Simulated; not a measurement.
Removal energies from the curium ion Cm+, [Rn] 5f9, by Delta-SCF beside the eigenvalue of the level emptied. Method: non-relativistic Kohn-Sham, PBE, spin-polarised, spherical densities, point nucleus; computed with a radial shooting solver on a logarithmic mesh with Libxc functionals. Open shells are filled with parallel spins first.

| removed from | final configuration | Delta-SCF (eV) | -eigenvalue (eV) |
|---|---|---|---|
| 5f | [Rn] 5f8 | 13.914 | 7.597 |
| 6p | [Hg] 5f9 6p5 | 26.749 | 21.702 |
| 6s | [Xe] 4f14 5d10 5f9 6s1 6p6 | 41.128 | 35.644 |
| 5d | [Xe] 4f14 5d9 5f9 6s2 6p6 | 124.77 | 117.15 |

Run times: 5 timed runs behind this took 0.19 to 0.21 s of wall time each (median 0.2 s), on one thread (processor not recorded).
